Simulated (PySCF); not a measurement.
Rows and methods have been separated. Pair them.

Compound: C₄H₁₁NSi.
SMILES: `C1([SiH2]N)CCC1`

The closed-shell ground state was solved 3 times with PySCF (density fitting, gas phase), always with PBE0, in these basis sets: IGLO-III, aug-cc-pVDZ and pcSseg-0. One conformer (not necessarily the lowest) at the PBE0-D3(BJ)/def2-SVP geometry, without solvent, vibrations or thermal averaging.

| row | total energy (Eh) | HOMO (eV) | LUMO (eV) | dipole (D) |
| --- | --- | --- | --- | --- |
| P | -502.0694 | -6.81 | 1.36 | 1.10 |
| Q | -503.0052 | -7.22 | 0.47 | 0.98 |
| R | -502.9300 | -7.18 | -0.19 | 0.92 |

**Question.** Which basis belongs to which row?

**Answer.** P = pcSseg-0, Q = IGLO-III, R = aug-cc-pVDZ. From the lowest total energy up: IGLO-III (329 functions) 0 eV; aug-cc-pVDZ (241 functions) +2.05 eV; pcSseg-0 (80 functions) +25.46 eV.

Conformer computed: `[NH2:1][SiH2:2][CH:3]1[CH2:4][CH2:5][CH2:6]1`: N1–Si2–C3–C4 -163°, H–N1–Si2–C3 161°, H–N1–Si2–C3 -60°.

Wall times with 17 atoms in the input: PBE0/pcSseg-0 NMR shielding, 6.8 s; PBE0/aug-cc-pVDZ NMR shielding, 31 s; PBE0/IGLO-III NMR shielding, 51 s. They ran on one thread (processor not recorded). This isn't a like-for-like benchmark.
